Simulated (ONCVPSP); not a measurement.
# Building the ONCV potential for Ga (Z = 31) (PBE, scalar-relativistic).

Input for ONCVPSP 4.0.1:

```
# ATOM AND REFERENCE CONFIGURATION
# atsym  z   nc   nv     iexc    psfile
  Ga 31.00    5    3        4      upf
#
#   n    l    f
    1    0    2.00
    2    0    2.00
    2    1    6.00
    3    0    2.00
    3    1    6.00
    3    2   10.00
    4    0    2.00
    4    1    1.00
#
# PSEUDOPOTENTIAL AND OPTIMIZATION
# lmax
    2
#
#   l,   rc,      ep,       ncon, nbas, qcut
    0    1.95    0.00    4    7    3.10
    1    2.40    0.00    4    7    4.00
    2    1.35    0.00    5    9   12.10
#
# LOCAL POTENTIAL
# lloc, lpopt,  rc(5),   dvloc0
    4    5    1.05    0.00
#
# VANDERBILT-KLEINMAN-BYLANDER PROJECTORs
# l, nproj, debl
    0    3    0.60
    1    2    1.20
    2    1    1.30
#
# MODEL CORE CHARGE
# icmod, fcfact, rcfact
    1    0.55    0.00
#
# LOG DERIVATIVE ANALYSIS
# epsh1, epsh2, depsh
   -2.00    5.00    0.02
#
# OUTPUT GRID
# rlmax, drl
    6.00    0.01
#
# TEST CONFIGURATIONS
# ncnf
    4
# nvcnf
#   n    l    f
    3
    3    2   10.00
    4    0    2.00
    4    1    0.00
#
    3
    3    2   10.00
    4    0    1.00
    4    1    0.00
#
    3
    3    2   10.00
    4    0    0.00
    4    1    0.00
#
    3
    3    2   10.00
    4    0    1.00
    4    1    1.00
#
```

Command:

```bash
oncvpsp.x < Ga.dat > Ga.out
```

The program printed (shortened: citation, most of the input echo, consistency checks and plot data are left out):

```
ONCVPSP  (Optimized Norm-Conservinng Vanderbilt PSeudopotential)
scalar-relativistic version 4.0.1

#   n    l    f        energy (Ha)
    1    0    2.00    -3.7594425E+02
    2    0    2.00    -4.6389588E+01
    2    1    6.00    -4.0381495E+01
    3    0    2.00    -5.4435284E+00
    3    1    6.00    -3.6330117E+00
    3    2   10.00    -7.0391502E-01
    4    0    2.00    -3.2885947E-01
    4    1    1.00    -9.4783800E-02

Reference configufation results
  iterations    31
  all-electron total energy (Ha)   -1.94393780D+03

Begin loop to  construct optimized pseudo wave functions
and semi-local pseudopoentials for all angular momenta

   Wellstate for l =  0  n =  5
     eigenvalue =   0.2711
     asymptotic potential =   0.7711
     half-point radius =  5.8573

   Wellstate for l =  0  n =  6
     eigenvalue =   0.8711
     asymptotic potential =   1.3711
     half-point radius =  6.0466

Calculating optimized projector #   1

 for l=   0

    Fraction of norm inside rc  0.381228
    Optimizing pswf for qcut=   3.10 a_B^-1,  ecut=   4.81 Ha
    Residual kinetic energy error=  5.54D-03 Ha

    Energy error per electron        Cutoff
         Ha          eV             Ha
         0.01000     0.27211        4.05
         0.00100     0.02721       14.71
         0.00010     0.00272       29.44
         0.00001     0.00027       34.86

Calculating optimized projector #   2

 for l=   0

    Fraction of norm inside rc  0.141036
    Optimizing pswf for qcut=   3.10 a_B^-1,  ecut=   4.81 Ha
    Residual kinetic energy error=  4.40D-03 Ha

    Energy error per electron        Cutoff
         Ha          eV             Ha
         0.01000     0.27211        3.83
         0.00100     0.02721        7.62
         0.00010     0.00272       24.29
         0.00001     0.00027       43.04

Calculating optimized projector #   3

 for l=   0

    Fraction of norm inside rc  0.100273
    Optimizing pswf for qcut=   3.10 a_B^-1,  ecut=   4.81 Ha
    Residual kinetic energy error=  7.47D-03 Ha

    Energy error per electron        Cutoff
         Ha          eV             Ha
         0.01000     0.27211        4.54
         0.00100     0.02721        7.90
         0.00010     0.00272       22.69
         0.00001     0.00027       44.06

   Wellstate for l =  1  n =  6
     eigenvalue =   1.1052
     asymptotic potential =   1.6052
     half-point radius =  5.8413

Calculating optimized projector #   1

 for l=   1

    Fraction of norm inside rc  0.282789
    Optimizing pswf for qcut=   4.01 a_B^-1,  ecut=   8.03 Ha
    Residual kinetic energy error=  2.76D-05 Ha

    Energy error per electron        Cutoff
         Ha          eV             Ha
         0.01000     0.27211        1.35
         0.00100     0.02721        2.87
         0.00010     0.00272        6.72
         0.00001     0.00027       13.72

Calculating optimized projector #   2

 for l=   1

    Fraction of norm inside rc  0.139114
    Optimizing pswf for qcut=   4.01 a_B^-1,  ecut=   8.03 Ha
    Residual kinetic energy error=  2.40D-04 Ha

    Energy error per electron        Cutoff
         Ha          eV             Ha
         0.01000     0.27211        2.70
         0.00100     0.02721        6.34
         0.00010     0.00272        9.38
         0.00001     0.00027       22.88

Calculating optimized projector #   1

 for l=   2

    Fraction of norm inside rc  0.887725
    Optimizing pswf for qcut=  12.09 a_B^-1,  ecut=  73.07 Ha
    Residual kinetic energy error=  3.08D-05 Ha

    Energy error per electron        Cutoff
         Ha          eV             Ha
         0.01000     0.27211       54.25
         0.00100     0.02721       62.53
         0.00010     0.00272       69.32
         0.00001     0.00027      118.01

Construct Vanderbilt / Kleinmman-Bylander projectors

B matrix Hermiticity error, ll=   0
   1   2    2.3948E-05
   1   3   -4.7981E-05
   2   3    1.7426E-05

  Orthonormal projector coefficients -5.8209E+01  9.0295E+00  1.1205E+00

B matrix Hermiticity error, ll=   1
   1   2   -3.4766E-05

  Orthonormal projector coefficients  4.8313E+00  3.5163E-01

Model core correction analysis
  based on d2Exc/dn_idn_j

d2excae - all-electron derivatives

   -3.046910D-02   -5.664181D-03   -2.040430D-03
   -5.870384D-03   -2.161077D-02   -9.869316D-03
   -2.261738D-03   -1.122338D-02   -5.484158D-03

d2excps - pseudofunction derivatives with no core correction

   -4.699900D-02   -6.364504D-03   -2.105940D-03
   -6.573009D-03   -2.248391D-02   -1.022183D-02
   -2.329985D-03   -1.159333D-02   -5.623598D-03

rms 2nd derivative error    5.530455E-03

Polynomial model core charge

d2excps - pseudofunction derivatives with core correction

   -3.309145D-02   -5.604808D-03   -1.925495D-03
   -5.811002D-03   -2.141397D-02   -9.830362D-03
   -2.146805D-03   -1.118434D-02   -5.460249D-03

rms 2nd derivative error    8.789206E-04

Pseudoatom total energy  -74.671122

Diagnostic tests using Vanderbilt-Kleinman-Bylander pseudopotentials
  1 or more projectors used as specified by nproj input data

   l    rcore       rmatch      e in        delta e   norm test  slope test

   0   1.9581979   2.0176530  -0.3288595  -0.0000015   1.0000275   1.0000465
   0   1.9581979   2.0176530   0.2711405   0.0000004   1.0000990   1.0000990
   0   1.9581979   2.0176530   0.8711405  -0.0000005   1.0001493   1.0001493

   1   2.4142704   2.4875728  -0.0947838  -0.0000000   1.0000121   0.9999781
   1   2.4142704   2.4875728   1.1052162   0.0000004   1.0001340   1.0001340

   2   1.3513933   1.3924246  -0.7039150  -0.0000038   0.9999937   1.0000103

 Testing for bound ghosts
   n   l    E NL Schr. Eq   E Basis Diag.   E Cutoff

       0                      -34.888296     68.00  WARNING - GHOST(-)
   1   0       -0.328861       -0.324531     68.00

   2   1       -0.094784       -0.085522     37.86

   3   2       -0.703919       -0.703412    189.04

 Testing for highly-localized positive-energy ghosts
       l    <radius>/rc     E Basis Diag.   E Cutoff

       0        0.248497        1.553665     68.00  WARNING - GHOST(+)

       1        0.885819        3.573567     37.86  WARNING - GHOST(+)

Test configuration 0

   n   l     f        eae           eps        diff
   1   0  2.0000 -375.94425129
   2   0  2.0000  -46.38958798
   2   1  6.0000  -40.38149478
   3   0  2.0000   -5.44352838
   3   1  6.0000   -3.63301169
   3   2 10.0000   -0.70391502   -0.70391886   -3.84D-06
   4   0  2.0000   -0.32885947   -0.32886098   -1.51D-06
   4   1  1.0000   -0.09478380   -0.09478381   -1.16D-08

    Total energies and differences
      AE_ref= -1.94393780D+03  AE_tst= -1.94393780D+03  dif=  0.00D+00
      PS_ref= -7.46711222D+01  PS_tst= -7.46711222D+01  dif= -1.02D-12
      PSP excitation error=  1.02D-12

Test configuration 1

   n   l     f        eae           eps        diff
   1   0  2.0000 -376.25088414
   2   0  2.0000  -46.69347132
   2   1  6.0000  -40.68571976
   3   0  2.0000   -5.74784119
   3   1  6.0000   -3.93746457
   3   2 10.0000   -1.00775638   -1.00639045    1.37D-03
   4   0  2.0000   -0.60019325   -0.60034916   -1.56D-04

    Total energies and differences
      AE_ref= -1.94393780D+03  AE_tst= -1.94372876D+03  dif=  2.09D-01
      PS_ref= -7.46711222D+01  PS_tst= -7.44620097D+01  dif=  2.09D-01
      PSP excitation error= -7.52D-05

Test configuration 2

   n   l     f        eae           eps        diff
   1   0  2.0000 -376.70002363
   2   0  2.0000  -47.13262576
   2   1  6.0000  -41.12570041
   3   0  2.0000   -6.19075951
   3   1  6.0000   -4.38038008
   3   2 10.0000   -1.44638641   -1.44417596    2.21D-03
   4   0  1.0000   -0.95804225   -0.95890851   -8.66D-04

    Total energies and differences
      AE_ref= -1.94393780D+03  AE_tst= -1.94295231D+03  dif=  9.85D-01
      PS_ref= -7.46711222D+01  PS_tst= -7.36850184D+01  dif=  9.86D-01
      PSP excitation error= -6.13D-04

Test configuration 3

psatom: WARNING lschvkbb convergence error n,l,iter=   2   1   4
ea(ii),et,emin,emax -1.031089E-01 -1.134198E-01 -1.134198E-01 -1.134198E-01
run_config: WARNING for fully non-local PS atom, stg. 1
 WARNING no output for configuration 4

Test configuration 4

   n   l     f        eae           eps        diff
   1   0  2.0000 -376.32065050
   2   0  2.0000  -46.75986497
   2   1  6.0000  -40.75221099
   3   0  2.0000   -5.81717299
   3   1  6.0000   -4.00670842
   3   2 10.0000   -1.07488577   -1.07456478    3.21D-04
   4   0  1.0000   -0.64029182   -0.64053432   -2.42D-04
   4   1  1.0000   -0.36536893   -0.36552746   -1.59D-04

    Total energies and differences
      AE_ref= -1.94393780D+03  AE_tst= -1.94345782D+03  dif=  4.80D-01
      PS_ref= -7.46711222D+01  PS_tst= -7.41910037D+01  dif=  4.80D-01
      PSP excitation error= -1.41D-04
```

Note: ghosts flagged at negative energy: s at -949.4 eV; GHOST(+) flagged for s at 42.3 eV, p at 97.2 eV. A true bound ghost makes a file unfit for plane-wave use.

The run took about 3.4 s on one core of a shared server CPU.
